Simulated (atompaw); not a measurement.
**LDA (PW92) PAW (atompaw) dataset for Ga (Z = 31), scalar-relativistic all-electron reference.**

atompaw 4.2.0.5 input, output lines left out:

```
Ga 31
LDA-PW scalarrelativistic loggrid 1500 logderivrange -3 5 201
4 4 3 0 0 0
4 0 1.5
4 1 1.5
0 0 0
c
c
c
v
c
c
v
c
2
1.90 1.60 1.65 1.70
y
0.3
n
y
3.2
n
y
0.45
y
1.95
n
custom rrkj gramschmidtortho besselshape
3 0 troulliermartins
1.90
1.90
1.90
1.90
1.90
1.40
```

All-electron outer shells of the reference configuration (LDA (PW92), scalar-relativistic, ld1.x):

| shell | level (eV) | outermost node (bohr) | outermost maximum (bohr) |
| --- | --- | --- | --- |
| 3p | -99.65 | 0.24 | 0.56 |
| 3d | -20.37 | – | 0.53 |
| 4s | -9.75 | 0.81 | 1.87 |
| 4p | -3.13 | 0.87 | 2.47 |

(1) Does this generation succeed?

## Answers

(1) No. atompaw 4.2.0.5 stopped with "atompaw: The overlap operator has at least one negative eigenvalue!": the overlap operator built from these waves and projectors is not positive definite.

Cost: the atompaw run behind this lasted 10 s of wall time on one thread (processor not recorded).
